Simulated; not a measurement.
All-electron atom: Hs VI in [Rn] 5f14 6d3 (the NIST ground configuration).

Calculated with a radial shooting solver on a logarithmic mesh with Libxc functionals: scalar-relativistic Kohn-Sham, r2SCAN, spin-unpolarised, spherical densities, finite nucleus; meta-GGA in the generalised Kohn-Sham scheme; Fermi nuclear charge, rms radius 5.97 fm (estimated from 0.836 A^(1/3) + 0.57 fm).

Energy parts (Ry):
| part | energy |
|---|---|
| total | -85050.3133 |
| kinetic | 109245.4137 |
| electron-nucleus | -223258.0769 |
| Hartree | 30230.7106 |
| exchange-correlation | -1268.3607 |

Orbitals (lengths in bohr, moments of r in powers of bohr; r(90%) holds 90 % of the orbital's charge):
| orbital | occ. | eigenvalue (Ry) | <r> | <1/r> | r(90%) |
|---|---|---|---|---|---|
| 1s | 2 | -12815.18 | 0.01051 | 170.6 | 0.0199 |
| 2s | 2 | -2569.068 | 0.04407 | 40.33 | 0.0696 |
| 2p | 6 | -1980.156 | 0.04358 | 29.85 | 0.0717 |
| 3s | 2 | -685.5823 | 0.1146 | 14.51 | 0.169 |
| 3p | 6 | -527.1738 | 0.1231 | 11.66 | 0.185 |
| 3d | 10 | -423.0578 | 0.1133 | 10.55 | 0.175 |
| 4s | 2 | -195.0913 | 0.2448 | 6.350 | 0.350 |
| 4p | 6 | -143.6437 | 0.2716 | 5.277 | 0.391 |
| 4d | 10 | -103.8005 | 0.2806 | 4.731 | 0.413 |
| 4f | 14 | -65.73136 | 0.2679 | 4.375 | 0.408 |
| 5s | 2 | -51.61328 | 0.4891 | 2.971 | 0.688 |
| 5p | 6 | -34.82610 | 0.5609 | 2.469 | 0.794 |
| 5d | 10 | -20.57632 | 0.6369 | 2.102 | 0.919 |
| 5f | 14 | -7.43938 | 0.7954 | 1.636 | 1.21 |
| 6s | 2 | -12.02291 | 1.023 | 1.323 | 1.44 |
| 6p | 6 | -7.67384 | 1.263 | 1.032 | 1.79 |
| 6d | 3 | -4.15386 | 1.685 | 0.7538 | 2.45 |

The highest occupied level is 6d at -56.516 eV. The electron density at the nucleus is 2.819e+07 e/bohr^3 (large components only).

Run time: the run behind this took 0.1 s on one thread (processor not recorded).
